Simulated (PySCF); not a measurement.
Spinor energies of Bh⁸⁹⁺ (bohrium, charge +89)

Start: [Ar]. Calculated with PySCF 2.14 in an even-tempered Gaussian basis (17 s from 41 bohr⁻², ratio 2.4; 15 p from 53 bohr⁻², ratio 2.4; 4 d from 180 bohr⁻², ratio 2.6; 4 f from 280 bohr⁻², ratio 2.6): generalised Hartree-Fock with the X2C-1e Hamiltonian and a Gaussian nucleus; one run each with spin-orbit coupling (SO) switched off, then screened by Boettger's factors.

| spinor shell | electrons | ε, spin-free (eV) | ε, screened SO (eV) | weight of nominal j (screened SO) | rms radius, screened SO (bohr) |
| --- | --- | --- | --- | --- | --- |
| 1s1/2 | 2 | -178879.8 | -178674.4 | 1.000 | 0.0118 |
| 2s1/2 | 2 | -42563.8 | -42502.0 | 1.000 | 0.0479 |
| 2p1/2 | 2 | -35037.4 | -41534.3 | 1.000 | 0.0394 |
| 2p3/2 | 4 | -35037.4 | -33050.5 | 1.000 | 0.0507 |
| 3s1/2 | 2 | -16626.7 | -16608.7 | 1.000 | 0.119 |
| 3p1/2 | 2 | -14480.2 | -16213.1 | 1.000 | 0.111 |
| 3p3/2 | 4 | -14480.2 | -13924.9 | 1.000 | 0.130 |

| quantity | spin-free | screened SO |
| --- | --- | --- |
| E (hartree) | -30607.29105 | -30851.04339 |
| M_J | 0 | 0 |
| ⟨J²⟩ | 0.000 | 0.000 |
| ⟨L²⟩ | 0.000 | 0.338 |
| ⟨S²⟩ | 0.000 | 0.338 |

Breit and QED terms are absent; they matter most for the inner s and p1/2 levels.

Densities and radii are taken from the X2C orbitals without a picture-change correction, which distorts them close to the nucleus.

Without spin-orbit coupling the j labels of p, d and f shells carry no meaning; the spin-free column gives the mean over the occupied spinors of each nl shell.
